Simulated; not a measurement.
Spin gap: PBE against PBE0 for 8 heavier d-metal (4d or 5d) species (kcal/mol; each level at its own relaxed geometries; where no basis is named, def2-TZVP with def2 ECPs; DFT functionals carry a dispersion term only where D3 is named).

```json
[
 {"species": "RuC", "quantity": "quintet above triplet", "PBE": "47.4", "B3LYP (VWN5)": "45.5", "PBE0": "43.0", "PBE − PBE0": "+4.4"},
 {"species": "WC", "quantity": "quintet above triplet", "PBE": "5.7", "B3LYP (VWN5)": "8.0", "PBE0": "2.9", "PBE − PBE0": "+2.8"},
 {"species": "[Mo(O)F4]+", "quantity": "quartet above doublet", "PBE": "57.8", "B3LYP (VWN5)": "40.2", "PBE0": "38.3", "PBE − PBE0": "+19.5"},
 {"species": "ZrC", "quantity": "quintet above triplet", "PBE": "22.4", "B3LYP (VWN5)": "20.8", "PBE0": "19.1", "PBE − PBE0": "+3.2"},
 {"species": "Mo(O)F3", "quantity": "quartet above doublet", "PBE": "81.7", "B3LYP (VWN5)": "73.3", "PBE0": "72.5", "PBE − PBE0": "+9.2"},
 {"species": "[NbF4]+", "quantity": "triplet above singlet", "PBE": "118.1", "B3LYP (VWN5)": "115.0", "PBE0": "116.3", "PBE − PBE0": "+1.8"},
 {"species": "[HfCl3]+", "quantity": "triplet above singlet", "PBE": "78.3", "B3LYP (VWN5)": "80.8", "PBE0": "86.7", "PBE − PBE0": "-8.3"},
 {"species": "[Ta(O)F2]+", "quantity": "triplet above singlet", "PBE": "64.7", "B3LYP (VWN5)": "55.3", "PBE0": "56.4", "PBE − PBE0": "+8.2"}
]
```

Over these rows PBE lies above PBE0 in 7 and below it in 1. Mean signed difference +5.11 kcal/mol (median +3.84), mean absolute 7.20 kcal/mol. Range: -8.3 ([HfCl3]+) to +19.5 ([Mo(O)F4]+); nearest: [NbF4]+.

Energies are electronic, between relaxed structures, without zero-point terms. PBE0 is itself an approximate functional, so these are differences between two approximations. How the rows were picked: each rests on the lowest structure that PBE0 found for a species, and only if it has the bonds drawn (isomer and cluster sets apart). 86 such values of this class stand on points that pass the checks (modes over 15 cm⁻¹, clear bonding, no singlet with degenerate open orbitals and, where defined, T1 under 0.022 for singlets or 0.03 for open shells and <S²> within 0.1 of the pure value); species with a large T1 in CCSD(T) are not taken. For 32 of them PBE reaches like points (same bonds, angles within 12°, torsions within 30°, angle sums at three-coordinate atoms within 8°; open shells and d metals also within 0.045 Å and 12 % in the top mode, and no diatomic both longer by over 0.015 Å and stiffer by over 3 % at one level) that pass too; the other 54 are left out, so the spread may be understated. These 8, one a species, are a random draw from those not tabulated elsewhere. Differences are taken before rounding.

Spin–orbit coupling is left out, which matters for heavy atoms.
